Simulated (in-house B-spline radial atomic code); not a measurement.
Settings and results of a run for Es⁺. Level of theory: Dirac-Hartree-Fock, average of configuration, Fermi nucleus of rms radius 5.85048 fm, speed of light scaled by 100; calculated with an all-electron radial atomic-structure program (B-spline basis).

Command:
```bash
python run_scf.py task.json out
```
Settings (nuclear radius in fm, mass in u):
```
Z                99
configuration    [Rn] 5f11 7s1
hamiltonian      dirac
method           hf
spin_polarised   False
nucleus          fermi
rms_radius       5.85048
atomic_mass      252.08298
speed_of_light   13703.5999084
```

Output (hartree, bohr):
```
 radial grid: 80 intervals, B-splines of order 8, outer radius 60 bohr

 iter        energy (Eh)    residual
    1      -30533.254381    1.40e+00
    2      -30534.990922    4.83e-01
    3      -30543.091767    6.24e-02
    4      -30543.184083    2.00e-02
    5      -30543.196561    4.28e-03
    6      -30543.196945    1.16e-03
    7      -30543.196974    3.96e-04
    8      -30543.196978    2.39e-04
    9      -30543.196980    2.45e-05
   10      -30543.196980    3.98e-06

 total energy                    -30543.19698
 kinetic                           30540.2421
 electron-nucleus                 -72475.5862
 electron-electron                 11392.1471

 orbital      occ     eigenvalue          <r>       <r^2>       <1/r>       r_max    small
 1s1/2      2.000     -4325.8149    0.0152683 0.000311384     98.4154     0.01014  1.29e-05
 2s1/2      2.000      -768.6148    0.0636959  0.00475159     23.4352     0.05472  2.92e-06
 2p1/2      2.000      -744.8068    0.0537075  0.00348704     23.4577     0.04234  2.93e-06
 2p3/2      4.000      -744.7931    0.0537085  0.00348715     23.4571     0.04234  2.93e-06
 3s1/2      2.000      -201.3030     0.157554   0.0282713     9.30415      0.1471  1.03e-06
 3p1/2      2.000      -189.4546     0.149274    0.025742     9.26013      0.1377  1.03e-06
 3p3/2      4.000      -189.4514     0.149276   0.0257426     9.25997      0.1377  1.03e-06
 3d3/2      4.000      -167.5515      0.12908    0.019376     9.20538      0.1071  1.02e-06
 3d5/2      6.000      -167.5506     0.129081   0.0193762     9.20533      0.1071  1.02e-06
 4s1/2      2.000       -54.3331     0.330757    0.122963     4.29088      0.3173  3.84e-07
 4p1/2      2.000       -48.6518     0.329147    0.122606     4.21473      0.3136  3.74e-07
 4p3/2      4.000       -48.6509      0.32915    0.122608     4.21468      0.3136  3.74e-07
 4d3/2      4.000       -38.0900     0.322878    0.119505     4.07013      0.3004  3.53e-07
 4d5/2      6.000       -38.0898     0.322879    0.119506     4.07011      0.3004  3.53e-07
 5s1/2      2.000       -12.6557     0.673274    0.505294      2.0113      0.6411  1.25e-07
 5p1/2      2.000       -10.2715     0.698258    0.545959      1.9215      0.6573  1.16e-07
 5p3/2      4.000       -10.2713     0.698265    0.545968     1.92148      0.6573  1.16e-07
 4f5/2      6.000       -23.3370     0.305066    0.107697     3.84892      0.2515  3.19e-07
 4f7/2      8.000       -23.3369     0.305066    0.107698     3.84891      0.2515  3.19e-07
 5d3/2      4.000        -6.0168     0.765168    0.663726     1.72129      0.6961  9.55e-08
 5d5/2      6.000        -6.0168     0.765171     0.66373     1.72129      0.6961  9.55e-08
 6s1/2      2.000        -2.0042      1.56294     2.72927    0.815865         1.4  2.47e-08
 6p1/2      2.000        -1.2670      1.75898     3.48456    0.721134       1.534  1.94e-08
 6p3/2      4.000        -1.2670        1.759     3.48465    0.721123       1.534  1.94e-08
 5f5/2      4.714        -1.0285      1.03283     1.28117     1.27052      0.8124  5.53e-08
 5f7/2      6.286        -1.0285      1.03283     1.28118     1.27052      0.8124  5.53e-08
 7s1/2      1.000        -0.3538      4.43299     21.8738    0.272634        3.91  2.52e-09
```


For the Dirac Hamiltonian the kinetic term is c α·p + (β - 1)c².

Cost: the run behind this took 1.3 s of wall time on one thread (processor not recorded).
